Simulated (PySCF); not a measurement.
Sn(H)(Vi)2(NH2), SMILES C=[CH][SnH]([NH2])[CH]=C (C4H9NSn), GFN2-xTB optimised geometry.

```
15

Sn    -0.13    -1.25     0.00
N     -0.57     0.74     0.00
C     -0.80    -2.32     1.77
C      0.00    -2.76     2.72
C     -0.98    -2.00    -1.83
C     -1.50    -1.23    -2.77
H      1.56    -1.25     0.00
H     -0.22     1.25     0.80
H     -1.56     0.95    -0.06
H     -1.87    -2.47     1.86
H      1.07    -2.63     2.67
H     -0.38    -3.28     3.59
H     -0.97    -3.07    -1.95
H     -1.93    -1.65    -3.67
H     -1.52    -0.16    -2.68
```

Density from PBE0/def2-TZVP, def2 effective core potentials past Kr run with PySCF 2.14.0 at that geometry. The core electrons that the potentials of Sn replace are not part of the density.

Minimum of the electron density along straight lines between bonded atoms, close to the bond critical point (lines longer than 1.1 times the sum of covalent radii, or with two minima, are not listed):

```
bond    length / Å  ρ at the minimum / e bohr⁻³  ∇²ρ there / e bohr⁻⁵  position (fraction from the first atom)
------  ----------  ---------------------------  --------------------  ---------------------------------------
Sn1–N2       2.038                        0.116                  0.33                                     0.51
Sn1–C3       2.171                        0.102                  0.12                                     0.51
C3–C4        1.317                        0.360                 -1.12                                     0.50
Sn1–C5       2.150                        0.106                  0.12                                     0.51
C5–C6        1.319                        0.359                 -1.11                                     0.50
Sn1–H7       1.694                        0.117                  0.08                                     0.63
N2–H8        1.011                        0.335                 -1.60                                     0.73
N2–H9        1.011                        0.335                 -1.59                                     0.73
C3–H10       1.082                        0.283                 -0.99                                     0.64
C4–H11       1.077                        0.289                 -1.04                                     0.64
C4–H12       1.081                        0.286                 -1.02                                     0.64
C5–H13       1.081                        0.284                 -1.00                                     0.64
C6–H14       1.081                        0.286                 -1.02                                     0.64
C6–H15       1.077                        0.290                 -1.05                                     0.65
```
